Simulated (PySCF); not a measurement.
C2H10O3Si2.
Z-matrix (Å and degrees, PBE0-D3(BJ)/def2-SVP geometry), rows numbered from 1:
```
C 
O   1  1.3990
Si  2  1.6519  1  127.14
O   3  1.6587  2  108.42  1   157.64
C   4  1.3999  3  126.72  2    79.42
O   5  1.3801  4  109.97  3   140.87
Si  6  1.6770  5  122.66  4   -26.79
H   1  1.1005  2  108.90  3  -161.93
H   1  1.1059  2  112.22  3   -42.57
H   1  1.1049  2  111.78  3    78.99
H   3  1.4882  2  110.37  1    40.88
H   3  1.4942  2  110.46  1   -83.79
H   5  1.1111  4  110.08  3    19.38
H   5  1.1038  4  109.44  3  -100.08
H   7  1.4965  6  111.30  5   -50.26
H   7  1.4886  6  104.26  5  -168.20
H   7  1.4906  6  113.06  5    73.17
```

Computed with PySCF, PBE0-D3(BJ)/def2-SVP geometry optimisation, gas phase.

Take the most abundant isotopes and a rigid rotor. The values belong to one conformer with, in the numbering `[CH3:1][O:2][SiH2:3][O:4][CH2:5][O:6][SiH3:7]`, C1–O2–Si3–O4 158°, O2–Si3–O4–C5 79°, Si3–O4–C5–O6 141°, O4–C5–O6–Si7 -27°.

**Question.** Give the principal moments of inertia and the rotational constants in MHz.

**Answer.** Ia = 83.26, Ib = 748.08, Ic = 801.36 u·Å²; 505379 MHz·u·Å²/I gives A = 6070, B = 675.6, C = 630.7 MHz.

**Question.** What kind of rotor is it?

**Answer.** A near-prolate asymmetric top: κ = (2 × 675.6 − 6070 − 630.7)/(6070 − 630.7) = -0.98.

**Question.** Is it planar, by Δ = Ic − Ia − Ib?

**Answer.** Not planar: Δ = Ic − Ia − Ib = -29.98 u·Å². For a rigid frame Δ = −2 Σ m c², so Σ m c² = 14.99 u·Å² lies off the ab plane: 9.72 from hydrogen and 5.26 from heavier atoms. The atom farthest from that plane is 1.75 Å away.

**Question.** Give the other two planar moments, Paa and Pbb, and the rms extents of the mass along the axes.

**Answer.** Paa = Σ m a² = (Ib + Ic − Ia)/2 = 733.09 and Pbb = Σ m b² = (Ia + Ic − Ib)/2 = 68.27 u·Å². With the mass M = 138.02 u, the rms extents √(P/M) along a, b and c are 2.30, 0.70, 0.33 Å.

**Question.** Give the coordinates in the principal-axis frame, origin at the centre of mass.

**Answer.** The sense of each axis is arbitrary; atoms in the order of the calculation.
| atom | mass (u) | a (Å) | b (Å) | c (Å) |
| --- | --- | --- | --- | --- |
| C1 | 12.000 | -3.886 | -0.001 | 0.178 |
| O2 | 15.995 | -2.539 | -0.373 | 0.108 |
| Si3 | 27.977 | -1.254 | 0.596 | -0.266 |
| O4 | 15.995 | 0.121 | -0.095 | 0.353 |
| C5 | 12.000 | 0.848 | -1.155 | -0.202 |
| O6 | 15.995 | 2.200 | -0.933 | -0.043 |
| Si7 | 27.977 | 2.856 | 0.605 | 0.087 |
| H8 | 1.008 | -4.436 | -0.761 | 0.751 |
| H9 | 1.008 | -4.024 | 0.973 | 0.683 |
| H10 | 1.008 | -4.345 | 0.066 | -0.825 |
| H11 | 1.008 | -1.401 | 1.925 | 0.386 |
| H12 | 1.008 | -1.098 | 0.707 | -1.748 |
| H13 | 1.008 | 0.602 | -1.263 | -1.280 |
| H14 | 1.008 | 0.584 | -2.093 | 0.318 |
| H15 | 1.008 | 2.373 | 1.496 | -1.014 |
| H16 | 1.008 | 4.323 | 0.391 | -0.055 |
| H17 | 1.008 | 2.576 | 1.250 | 1.401 |

**Question.** Predict some low-J microwave lines.

**Answer.** The dipole components are |μa| = 2.35 D, |μb| = 0.71 D, |μc| = 0.77 D. Intensities carry the squares of the components, which stand as 1.00 : 0.09 : 0.11 (a : b : c). Some lines, for components of 0.1 D or more:

| type | branch | J(Ka,Kc) | MHz | lower level (cm⁻¹) |
| --- | --- | --- | --- | --- |
| a | R | 1(0,1) ← 0(0,0) | 1306 | 0.000 |
| a | R | 3(1,3) ← 2(1,2) | 3851 | 0.309 |
| a | R | 3(0,3) ← 2(0,2) | 3918 | 0.131 |
| a | R | 3(1,2) ← 2(1,1) | 3986 | 0.314 |
| c | Q | 3(1,3) ← 3(0,3) | 5283 | 0.261 |
| c | Q | 2(1,2) ← 2(0,2) | 5350 | 0.131 |
| b | R | 2(1,2) ← 1(0,1) | 7962 | 0.044 |
| c | R | 3(1,2) ← 2(0,2) | 9470 | 0.131 |
| b | Q | 2(2,1) ← 2(1,2) | 16317 | 0.309 |
| b | R | 2(2,1) ← 1(1,0) | 18840 | 0.225 |
| c | R | 2(2,1) ← 1(1,1) | 18885 | 0.224 |
| b | R | 2(2,0) ← 1(1,1) | 18885 | 0.224 |
| c | R | 3(2,2) ← 2(1,2) | 20236 | 0.309 |
| b | R | 3(2,1) ← 2(1,2) | 20238 | 0.309 |
| c | Q | 3(3,1) ← 3(2,1) | 27082 | 0.984 |
| b | R | 3(3,1) ← 2(2,0) | 31002 | 0.853 |
| b | R | 3(3,0) ← 2(2,1) | 31002 | 0.853 |

**Question.** Estimate the classical rotational partition function at 25 K, 100 K and 298.15 K.

**Answer.** Point group C1, symmetry number σ = 1; q = (√π/σ)·√((kT/h)³/(ABC)), k/h = 20836.6 MHz/K: 13100 at 25 K, 105000 at 100 K, 540000 at 298.15 K.

Whether it is a minimum is left open (no frequencies). Constants of a rigid frame at the computed geometry: no zero-point averaging, no centrifugal distortion. A rigid rotor knows nothing of internal rotation, which can split or shift real lines.

Time and hardware: the PBE0-D3(BJ)/def2-SVP geometry optimisation behind this (17 atoms in its input) took 9.9 min of wall time on one thread (processor not recorded).
